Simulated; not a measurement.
Cost and result up the ladder for Cu(en)(CN)2 (C4H8CuN4) (17 atoms). Charge 0, multiplicity 2. Geometry: PBE-D4/def2-SVP.

Cartesian coordinates in Å:
```
Cu 1.315 -0.278 -0.148
N -0.058 1.367 -0.316
C -1.453 0.903 -0.322
C -1.587 -0.261 0.664
N -0.531 -1.243 0.381
H 0.159 1.975 0.487
H 0.211 1.898 -1.154
H -2.186 1.703 -0.077
H -1.690 0.552 -1.348
H -1.439 0.109 1.700
H -2.613 -0.688 0.618
H -0.752 -1.849 -0.422
H -0.326 -1.876 1.165
C 2.182 -2.000 0.036
N 2.556 -3.105 0.208
C 2.737 0.961 -0.588
N 3.477 1.831 -0.885
```

The program on 4 threads of Arm Neoverse V2 on a shared host. Times are rough, and most runs start from the orbitals of an earlier one. PBE0-D4/def2-TZVP serves as the yardstick here, not as an exact answer. Differences are given only for rows in sets of like size (and for xTB, whose basis is part of the method), since another set adds its own error. Binding counts from free atoms at the same level (Cu doublet, N quartet, C triplet, H doublet; other spins of the atoms weren't run), without zero-point energy or a counterpoise term.

LC-ωPBE has ω = 0.4 bohr⁻¹. Correlated methods freeze 17 core orbitals. No other spin state of charge 0 was run.

Correlated methods converge slowly with the basis.

```csv
level,functions,wall time,binding energy per atom (eV),difference from PBE0-D4/def2-TZVP (eV)
PBE-D4/def2-SVP,183,6 s,4.35,–
PBE0-D4/def2-SVP,183,7.5 s,4.19,–
PBE-D4/def2-TZVP,341,11 s,4.27,0.15
BLYP-D4/def2-TZVP (with forces),341,13 s,4.17,0.04
LC-ωPBE/def2-TZVP,341,18 s,4.10,-0.03
r2SCAN-D4/def2-TZVP,341,26 s,4.11,-0.01
MP2/def2-TZVP,341,33 s,3.98,-0.15
PBE0-D4/def2-TZVP,341,36 s,4.12,0.00
```
